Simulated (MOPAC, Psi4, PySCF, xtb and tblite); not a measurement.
Internal rotation in C₉H₁₂O, SMILES CCc1ccccc1OC. Scanned: dihedral C1–C2–C3–C4; all other coordinates were relaxed at GFN2-xTB. Points at φ and −φ are mirror images.

Atom numbering (GFN2-xTB optimised geometry, Å):
```
22

C     -1.7999    -1.9576    -0.1537
C     -1.3073    -1.0849     1.0016
C     -0.6818     0.1797     0.4865
C     -1.3957     1.3634     0.4362
C     -0.8318     2.5260    -0.0643
C      0.4701     2.5045    -0.5226
C      1.2070     1.3315    -0.4842
C      0.6399     0.1660     0.0138
O      1.2888    -1.0353     0.0875
C      2.6259    -1.1059    -0.3358
H     -2.2629    -2.8654     0.2265
H     -0.9656    -2.2345    -0.7926
H     -2.5308    -1.4174    -0.7519
H     -2.1466    -0.8370     1.6543
H     -0.5684    -1.6434     1.5783
H     -2.4136     1.3745     0.7994
H     -1.4063     3.4395    -0.0935
H      0.9256     3.4020    -0.9146
H      2.2226     1.3400    -0.8481
H      2.7266    -0.8670    -1.3999
H      2.9328    -2.1380    -0.1707
H      3.2712    -0.4407     0.2478
```

Computed with: PM6, restricted, heats of formation // GFN2-xTB (MOPAC); RKS-B3LYP/LANL2DZ = PySCF with restricted B3LYP/LANL2DZ, density fitting // GFN2-xTB; RKS-B3LYP/6-311+G** = restricted B3LYP/6-311+G**, spherical d, density fitting // GFN2-xTB (PySCF); GFN2-xTB (xtb and tblite); RKS-B3LYP/6-31G* = PySCF 2.14.0 with restricted B3LYP/6-31G*, spherical d, density fitting // GFN2-xTB; PBE-D3(BJ)/def2-SVP // GFN2-xTB (Psi4).

Energies in mEh, each method relative to its own lowest point.

```json
[
 {"φ / °": "-165", "PM6": "4.6", "RKS-B3LYP/LANL2DZ": "8.7", "RKS-B3LYP/6-311+G**": "8.2", "GFN2-xTB": "6.5", "RKS-B3LYP/6-31G*": "8.2", "PBE-D3(BJ)/def2-SVP": "7.6"},
 {"φ / °": "-150", "PM6": "3.5", "RKS-B3LYP/LANL2DZ": "6.5", "RKS-B3LYP/6-311+G**": "6.2", "GFN2-xTB": "5.2", "RKS-B3LYP/6-31G*": "6.3", "PBE-D3(BJ)/def2-SVP": "6.0"},
 {"φ / °": "-135", "PM6": "2.0", "RKS-B3LYP/LANL2DZ": "3.5", "RKS-B3LYP/6-311+G**": "3.6", "GFN2-xTB": "3.1", "RKS-B3LYP/6-31G*": "3.6", "PBE-D3(BJ)/def2-SVP": "3.5"},
 {"φ / °": "-120", "PM6": "0.6", "RKS-B3LYP/LANL2DZ": "1.0", "RKS-B3LYP/6-311+G**": "1.2", "GFN2-xTB": "1.0", "RKS-B3LYP/6-31G*": "1.1", "PBE-D3(BJ)/def2-SVP": "1.1"},
 {"φ / °": "-105", "PM6": "0.1", "RKS-B3LYP/LANL2DZ": "0.0", "RKS-B3LYP/6-311+G**": "0.0", "GFN2-xTB": "0.0", "RKS-B3LYP/6-31G*": "0.0", "PBE-D3(BJ)/def2-SVP": "0.0"},
 {"φ / °": "-90", "PM6": "0.0", "RKS-B3LYP/LANL2DZ": "0.2", "RKS-B3LYP/6-311+G**": "0.1", "GFN2-xTB": "0.0", "RKS-B3LYP/6-31G*": "0.2", "PBE-D3(BJ)/def2-SVP": "0.3"},
 {"φ / °": "-75", "PM6": "0.0", "RKS-B3LYP/LANL2DZ": "0.8", "RKS-B3LYP/6-311+G**": "0.8", "GFN2-xTB": "0.4", "RKS-B3LYP/6-31G*": "1.0", "PBE-D3(BJ)/def2-SVP": "1.3"},
 {"φ / °": "-60", "PM6": "0.1", "RKS-B3LYP/LANL2DZ": "1.5", "RKS-B3LYP/6-311+G**": "1.7", "GFN2-xTB": "1.2", "RKS-B3LYP/6-31G*": "1.9", "PBE-D3(BJ)/def2-SVP": "2.1"},
 {"φ / °": "-45", "PM6": "0.3", "RKS-B3LYP/LANL2DZ": "1.8", "RKS-B3LYP/6-311+G**": "2.1", "GFN2-xTB": "1.8", "RKS-B3LYP/6-31G*": "2.4", "PBE-D3(BJ)/def2-SVP": "2.5"},
 {"φ / °": "-30", "PM6": "0.4", "RKS-B3LYP/LANL2DZ": "1.6", "RKS-B3LYP/6-311+G**": "1.8", "GFN2-xTB": "1.9", "RKS-B3LYP/6-31G*": "2.1", "PBE-D3(BJ)/def2-SVP": "2.0"},
 {"φ / °": "-15", "PM6": "0.5", "RKS-B3LYP/LANL2DZ": "0.9", "RKS-B3LYP/6-311+G**": "1.1", "GFN2-xTB": "1.6", "RKS-B3LYP/6-31G*": "1.4", "PBE-D3(BJ)/def2-SVP": "1.1"},
 {"φ / °": "0", "PM6": "0.5", "RKS-B3LYP/LANL2DZ": "0.5", "RKS-B3LYP/6-311+G**": "0.8", "GFN2-xTB": "1.4", "RKS-B3LYP/6-31G*": "1.0", "PBE-D3(BJ)/def2-SVP": "0.7"},
 {"φ / °": "15", "PM6": "0.5", "RKS-B3LYP/LANL2DZ": "0.9", "RKS-B3LYP/6-311+G**": "1.1", "GFN2-xTB": "1.6", "RKS-B3LYP/6-31G*": "1.4", "PBE-D3(BJ)/def2-SVP": "1.1"},
 {"φ / °": "30", "PM6": "0.4", "RKS-B3LYP/LANL2DZ": "1.6", "RKS-B3LYP/6-311+G**": "1.8", "GFN2-xTB": "1.9", "RKS-B3LYP/6-31G*": "2.1", "PBE-D3(BJ)/def2-SVP": "2.0"},
 {"φ / °": "45", "PM6": "0.3", "RKS-B3LYP/LANL2DZ": "1.8", "RKS-B3LYP/6-311+G**": "2.1", "GFN2-xTB": "1.8", "RKS-B3LYP/6-31G*": "2.4", "PBE-D3(BJ)/def2-SVP": "2.5"},
 {"φ / °": "60", "PM6": "0.1", "RKS-B3LYP/LANL2DZ": "1.5", "RKS-B3LYP/6-311+G**": "1.7", "GFN2-xTB": "1.2", "RKS-B3LYP/6-31G*": "1.9", "PBE-D3(BJ)/def2-SVP": "2.1"},
 {"φ / °": "75", "PM6": "0.0", "RKS-B3LYP/LANL2DZ": "0.8", "RKS-B3LYP/6-311+G**": "0.8", "GFN2-xTB": "0.4", "RKS-B3LYP/6-31G*": "1.0", "PBE-D3(BJ)/def2-SVP": "1.3"},
 {"φ / °": "90", "PM6": "0.0", "RKS-B3LYP/LANL2DZ": "0.2", "RKS-B3LYP/6-311+G**": "0.1", "GFN2-xTB": "0.0", "RKS-B3LYP/6-31G*": "0.2", "PBE-D3(BJ)/def2-SVP": "0.3"},
 {"φ / °": "105", "PM6": "0.1", "RKS-B3LYP/LANL2DZ": "0.0", "RKS-B3LYP/6-311+G**": "0.0", "GFN2-xTB": "0.0", "RKS-B3LYP/6-31G*": "0.0", "PBE-D3(BJ)/def2-SVP": "0.0"},
 {"φ / °": "120", "PM6": "0.6", "RKS-B3LYP/LANL2DZ": "1.0", "RKS-B3LYP/6-311+G**": "1.2", "GFN2-xTB": "1.0", "RKS-B3LYP/6-31G*": "1.1", "PBE-D3(BJ)/def2-SVP": "1.1"},
 {"φ / °": "135", "PM6": "2.0", "RKS-B3LYP/LANL2DZ": "3.5", "RKS-B3LYP/6-311+G**": "3.6", "GFN2-xTB": "3.1", "RKS-B3LYP/6-31G*": "3.6", "PBE-D3(BJ)/def2-SVP": "3.5"},
 {"φ / °": "150", "PM6": "3.5", "RKS-B3LYP/LANL2DZ": "6.5", "RKS-B3LYP/6-311+G**": "6.2", "GFN2-xTB": "5.2", "RKS-B3LYP/6-31G*": "6.3", "PBE-D3(BJ)/def2-SVP": "6.0"},
 {"φ / °": "165", "PM6": "4.6", "RKS-B3LYP/LANL2DZ": "8.7", "RKS-B3LYP/6-311+G**": "8.2", "GFN2-xTB": "6.5", "RKS-B3LYP/6-31G*": "8.2", "PBE-D3(BJ)/def2-SVP": "7.6"},
 {"φ / °": "180", "PM6": "4.9", "RKS-B3LYP/LANL2DZ": "9.4", "RKS-B3LYP/6-311+G**": "9.0", "GFN2-xTB": "7.0", "RKS-B3LYP/6-31G*": "8.9", "PBE-D3(BJ)/def2-SVP": "8.2"}
]
```

Root-mean-square difference from the PBE-D3(BJ)/def2-SVP profile, itself a level with limits, after the best constant shift (mEh): PM6 1.0, RKS-B3LYP/LANL2DZ 0.5, RKS-B3LYP/6-311+G** 0.3, GFN2-xTB 0.5, RKS-B3LYP/6-31G* 0.3.
